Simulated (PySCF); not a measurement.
Orbital gap (eV) of eight compounds of closed-shell metals: PBE beside CAM-B3LYP, computed with PySCF for isolated molecules in the bases named; differences from unrounded values. The eight are the first of their class met in an unordered collection, after screening for sound electronic states; none was chosen by its value. Each molecule has one DFT geometry for both levels.

```csv
molecule,basis,CAM-B3LYP,PBE,difference
"Ga(H)2(OH)(MeCN) (C2H6GaNO), SMILES CC#N.[OH][GaH2] (of its parts, which are bonded in the computed structure), neutral, multiplicity 1",def2-TZVP,9.31,4.14,-5.17
"Al(AsH2)(OH)2 (AlAsH4O2), SMILES [OH][Al]([OH])[AsH2]",def2-TZVP,8.98,5.09,-3.88
"Ga(H)(Cl)2(NH3) (Cl2GaH4N), SMILES N.[Cl][GaH][Cl] (of its parts, which are bonded in the computed structure), neutral, multiplicity 1",def2-TZVP,10.05,5.75,-4.30
"Ga(F)(Cl)(vinyl) (C2H3ClFGa), SMILES C=[CH][Ga]([F])[Cl]",def2-TZVP,9.34,4.95,-4.39
"Ga(H)(F)(Et) (C2H6FGa), SMILES [GaH]([F])[CH2]C",def2-TZVP,9.02,4.75,-4.27
"Al(Cl)(OMe)(SeH) (CH4AlClOSe), SMILES C[O][Al]([Cl])[SeH]",def2-TZVP,9.01,4.82,-4.19
"C₃H₈Be, SMILES [Be]([CH2]C)[CH3]",def2-TZVP,9.59,5.64,-3.96
"Ga(All)(H)2 (C₃H₇Ga), SMILES C=C[CH2][GaH2]",def2-TZVP,7.81,3.86,-3.96
```

PBE lies below CAM-B3LYP in 8 and above it in 0 of the eight; the mean signed difference is -4.27 and the largest -5.17 eV.
